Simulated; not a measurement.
Values are calculated unless marked as measured or tabulated.
Isoelectronic series with 29 electrons, each ion in its NIST ground configuration. Code: a radial shooting solver on a logarithmic mesh with Libxc functionals. Model: scalar-relativistic Kohn-Sham, PBEsol, spin-polarised, spherical densities, point nucleus; open shells are filled with parallel spins first (spin-orbit coupling, left out, can overturn this in heavy ions). Total energies (hartree) and mean radii <r> (bohr) (* marks an orbital that is empty in some or all of the ions):

ion    configuration  E (hartree)  4s down*  3d down   4s up   3d up
Cu     [Ar] 3d10 4s1  -1653.50012     2.932    1.030   2.885   1.064
Ge3+   [Ar] 3d10 4s1  -2095.19075     1.839   0.7215   1.840  0.7277
Br6+   [Ar] 3d10 4s1  -2595.06079     1.418   0.5777   1.421  0.5803
Sr9+   [Ar] 3d10 4s1  -3153.32396     1.171   0.4870   1.174  0.4885
Nb12+  [Ar] 3d10 4s1  -3770.52620     1.003   0.4229   1.005  0.4238
Ru15+  [Ar] 3d10 4s1  -4447.37748    0.8787   0.3745  0.8804  0.3751
Ag18+  [Ar] 3d10 4s1  -5184.71260    0.7828   0.3364  0.7841  0.3369
Sn21+  [Ar] 3d10 4s1  -5983.48129    0.7059   0.3056  0.7070  0.3060
I24+   [Ar] 3d10 4s1  -6844.74870    0.6427   0.2801  0.6437  0.2803
Ba27+  [Ar] 3d10 4s1   -7769.7009    0.5898   0.2585  0.5905  0.2587
Pr30+  [Ar] 3d10 4s1   -8759.6540    0.5446   0.2401  0.5452  0.2402
Sm33+  [Ar] 3d10 4s1   -9816.0656    0.5055   0.2241  0.5061  0.2242
Tb36+  [Ar] 3d10 4s1  -10940.5498    0.4714   0.2101  0.4718  0.2102
Er39+  [Ar] 3d10 4s1  -12134.8953    0.4412   0.1977  0.4416  0.1978
Lu42+  [Ar] 3d10 4s1  -13401.0868    0.4143   0.1867  0.4147  0.1868
W45+   [Ar] 3d10 4s1  -14741.3316    0.3902   0.1768  0.3905  0.1769
Ir48+  [Ar] 3d10 4s1  -16158.0919    0.3684   0.1679  0.3687  0.1680
Hg51+  [Ar] 3d10 4s1  -17654.1239    0.3486   0.1598  0.3488  0.1599
Bi54+  [Ar] 3d10 4s1  -19232.5271    0.3304   0.1525  0.3306  0.1525
Rn57+  [Ar] 3d10 4s1  -20896.8049    0.3138   0.1457  0.3139  0.1458
Ac60+  [Ar] 3d10 4s1  -22650.9421    0.2983   0.1395  0.2985  0.1396

Cost: 21 timed runs behind this took 0.21 to 0.28 s of wall time each (median 0.23 s), on one thread (processor not recorded).
